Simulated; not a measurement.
The numbers below are computed, except where a source is named.
Species: the einsteinium ion Es47+. Configuration: [Kr] 4d10 4f6. Code: a radial shooting solver on a logarithmic mesh with Libxc functionals. Model: scalar-relativistic Kohn-Sham, PBEsol, spin-polarised, spherical densities, finite nucleus; open shells are filled with parallel spins first (spin-orbit coupling, left out, can overturn this in heavy ions); Fermi nuclear charge, rms radius 5.85 fm (estimated from 0.836 A^(1/3) + 0.57 fm).

Radial electron density D(r) = 4 pi r^2 rho(r):

r (bohr),D(r) (e/bohr),spin D(r)
0.002048,71.63,-0.00105
0.002327,80.82,-0.00117
0.002645,90.47,-0.00130
0.003006,100.4,-0.00142
0.003417,110.3,-0.00154
0.003883,119.8,-0.00165
0.004413,128.6,-0.00175
0.004976,135.6,-0.00184
0.005656,141.5,-0.00194
0.006428,145.3,-0.00206
0.007306,146.6,-0.00222
0.008303,145.5,-0.00247
0.009437,142.2,-0.00286
0.01073,137.4,-0.00347
0.01209,132.6,-0.00430
0.01374,128.5,-0.00554
0.01562,127.1,-0.00717
0.01775,130.0,-0.00914
0.02018,138.0,-0.0112
0.02293,150.9,-0.0131
0.02607,166.8,-0.0138
0.02939,181.7,-0.0125
0.0334,193.9,-0.00676
0.03796,198.6,0.00718
0.04315,194.3,0.0366
0.04904,182.6,0.0958
0.05574,168.4,0.212
0.06335,158.6,0.435
0.07142,158.2,0.814
0.08118,167.6,1.52
0.09226,181.2,2.71
0.1049,188.9,4.57
0.1192,181.7,7.28
0.1355,158.8,10.9
0.154,129.2,15.2
0.1736,107.7,19.3
0.1973,100.1,23.1
0.2242,105.9,25.2
0.2548,112.7,24.8
0.2896,108.1,21.8
0.3292,88.38,17.0
0.3741,60.12,11.4
0.4218,34.94,6.87
0.4794,15.90,3.35
0.5449,5.737,1.33
0.6193,1.606,0.424
0.7039,0.3391,0.104
0.8,0.05230,0.0188
0.9093,0.005685,0.00242
1.025,0.0004982,0.000248

D(r) has 4 maxima, at r = 0.00736, 0.0380, 0.106, 0.261 bohr, and minima at 0.0154, 0.0675, 0.196 bohr, inside which lie 1.82, 10.79, 29.95 electrons.

Run time: the run behind this took 0.2 s (wall time) on one thread (processor not recorded).
